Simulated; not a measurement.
Reactions of C3H8BNO, SMILES `BCOC=NC`.

Calculated with an electronic-structure code (gas phase, PBE0-D4/def2-TZVP geometries, no zero-point term in ΔE). CBS: MP2 limit from def2 TZ/QZ plus the TZ coupled-cluster correction, frozen cores. This one scheme is used for every species, atoms too. Double bonds are as drawn, so ΔE can hold a change between cis and trans. DFT in def2-TZVPP. No spin–orbit coupling; open shells (•) take unrestricted orbitals. Spin–orbit coupling would lower the free atoms: a little for B, C, O. Bonds to Br, Se are less sure, by a few kJ/mol each and by 10 to 20 or more in all where they break to atoms, as the def2 sets lack core-valence functions. Scalar relativity is left out up to krypton. Each species was taken in one conformer, which may not be the lowest. Close contacts that the SMILES don't draw, and that count in the energies: O···B 1.68 Å in `BCO`; Br···B 2.32 Å in `BCBr`.

```tsv
reaction	CCSD(T)/CBS(def2) (kcal/mol)
`BCO/C=N/C` + `C[SeH]` → `C/N=C\[Se]C` + `BCO`	2.3
`BCO/C=N/C` → `C/N=C(\C)BO`	-53.2
`BCO/C=N/C` → `B/N=C\OCC`	-30.5
`BCO/C=N/C` → `COCBC=N`	3.5
`BCO/C=N/C` → `B/C=C(\O)CN`	?
`BCO/C=N/C` + CH₃OH → `BCOC` + `C/N=C/O`	?
`BCO/C=N/C` → B• + 3 C• + 8 H• + N• + O•	1296.3
`BCO/C=N/C` + CH₃NH₂ → `C/N=C/NC` + `BCO`	-2.4
`BCO/C=N/C` → `BC(O)C(=C)N`	-4.3
`BCO/C=N/C` + HBr → `BCBr` + `C/N=C/O`	?
```

(1) Fill in the missing values. (Best estimate.)

Largest T1 diagnostic: 0.014, for `B/N=C\OCC`.

Results:

(1) Computed: `BCO/C=N/C` → `B/C=C(\O)CN`: -10.6 kcal/mol; `BCO/C=N/C` + CH₃OH → `BCOC` + `C/N=C/O`: -1.1 kcal/mol; `BCO/C=N/C` + HBr → `BCBr` + `C/N=C/O`: -11.6 kcal/mol.

Wall-clock times of runs on species here (2 to 14 atoms): PBE0-D4/def2-TZVPP single point (16 runs), 0.5 to 5.5 s each; PBE0-D4/def2-TZVP relaxation (16 runs), 2.5 s to 2.2 min each; PBE0-D4/def2-TZVP vibrational analysis (11 runs), 3.5 s to 4 min each; CCSD(T)/def2-TZVPP single point (16 runs), 0.89 s to 18 min each. They ran on 2 to 4 threads of various AMD EPYC, Arm Neoverse and Intel Xeon processors (where recorded). Some hosts were shared, so the times are rough. The program was a development build.
